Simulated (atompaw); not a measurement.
**Ir PAW (atompaw): all-electron and pseudo phase curves**

atompaw 4.2.0.5 input, output lines left out:

```
Ir 77
GGA-PBESOL scalarrelativistic loggrid 2001 logderivrange -9 5 351
6 6 5 4 0 0
6 0 1
6 1 0
5 2 8
0 0 0
c
c
c
c
v
v
c
c
c
v
v
c
c
v
c
2
1.85 1.55 1.35 1.05
n
n
y
4.35
n
bloechl besselshape
3 1 ultrasoft
```

The phase is arctan(r·u′/u) with u = r·R(r), unwrapped; energies in Ry, scanned from -9 to 5 Ry. A pole is an energy at which the radial function vanishes at the test radius. The pseudo phase is shifted by a multiple of π to meet the all-electron one at the reference energy, and phase errors are pseudo minus all-electron; the curves can meet again beyond the range given. Levels narrower than the energy grid can be missing from the lists of poles.

Task: For each channel, where are the poles, and over which energies does the pseudopotential scatter like the atom?

Result:

```json
{"channel": "s", "radius (bohr)": "1.86", "reference energy (Ry)": "-0.41", "poles, all-electron": "-6.73", "poles, pseudo": "-6.73", "unbroken range about the reference energy with phases within 0.05 rad": "the whole range", "phase error 1 Ry above the reference energy (rad)": "-0.001"}
{"channel": "p", "radius (bohr)": "1.86", "reference energy (Ry)": "-0.06", "poles, all-electron": "-3.15", "poles, pseudo": "-3.15", "unbroken range about the reference energy with phases within 0.05 rad": "the whole range", "phase error 1 Ry above the reference energy (rad)": "+0.000"}
{"channel": "d", "radius (bohr)": "1.86", "reference energy (Ry)": "-0.40", "poles, all-electron": "1.68", "poles, pseudo": "1.68", "unbroken range about the reference energy with phases within 0.05 rad": "the whole range", "phase error 1 Ry above the reference energy (rad)": "+0.000"}
```

Phases in the p channel:

| E (Ry) | all-electron | pseudo |
| --- | --- | --- |
| -9.00 | 1.358 | 1.358 |
| -8.76 | 1.353 | 1.353 |
| -8.52 | 1.348 | 1.348 |
| -8.28 | 1.343 | 1.343 |
| -8.04 | 1.336 | 1.336 |
| -7.80 | 1.329 | 1.329 |
| -7.56 | 1.322 | 1.322 |
| -7.32 | 1.313 | 1.313 |
| -7.08 | 1.303 | 1.303 |
| -6.84 | 1.292 | 1.292 |
| -6.60 | 1.279 | 1.279 |
| -6.36 | 1.263 | 1.263 |
| -6.12 | 1.243 | 1.243 |
| -5.88 | 1.219 | 1.219 |
| -5.64 | 1.187 | 1.187 |
| -5.40 | 1.142 | 1.142 |
| -5.16 | 1.076 | 1.076 |
| -4.92 | 0.968 | 0.968 |
| -4.68 | 0.759 | 0.759 |
| -4.44 | 0.283 | 0.283 |
| -4.20 | -0.561 | -0.561 |
| -3.96 | -1.114 | -1.114 |
| -3.72 | -1.354 | -1.354 |
| -3.48 | -1.476 | -1.476 |
| -3.24 | -1.549 | -1.549 |
| -3.00 | -1.599 | -1.599 |
| -2.76 | -1.635 | -1.635 |
| -2.52 | -1.664 | -1.664 |
| -2.28 | -1.688 | -1.688 |
| -2.04 | -1.709 | -1.709 |
| -1.80 | -1.727 | -1.727 |
| -1.56 | -1.745 | -1.745 |
| -1.32 | -1.761 | -1.761 |
| -1.08 | -1.777 | -1.777 |
| -0.84 | -1.793 | -1.793 |
| -0.60 | -1.810 | -1.810 |
| -0.36 | -1.827 | -1.827 |
| -0.12 | -1.845 | -1.845 |
| 0.12 | -1.864 | -1.864 |
| 0.36 | -1.884 | -1.884 |
| 0.60 | -1.907 | -1.907 |
| 0.84 | -1.932 | -1.932 |
| 1.08 | -1.961 | -1.961 |
| 1.32 | -1.993 | -1.993 |
| 1.56 | -2.031 | -2.031 |
| 1.80 | -2.076 | -2.076 |
| 2.04 | -2.129 | -2.129 |
| 2.28 | -2.194 | -2.194 |
| 2.52 | -2.274 | -2.275 |
| 2.76 | -2.375 | -2.376 |
| 3.00 | -2.503 | -2.504 |
| 3.24 | -2.664 | -2.666 |
| 3.48 | -2.863 | -2.866 |
| 3.72 | -3.095 | -3.099 |
| 3.96 | -3.339 | -3.344 |
| 4.20 | -3.569 | -3.574 |
| 4.44 | -3.767 | -3.772 |
| 4.68 | -3.926 | -3.932 |
| 4.92 | -4.053 | -4.057 |

Run time: the atompaw run behind this took 6.9 s (wall time) on one thread (processor not recorded).
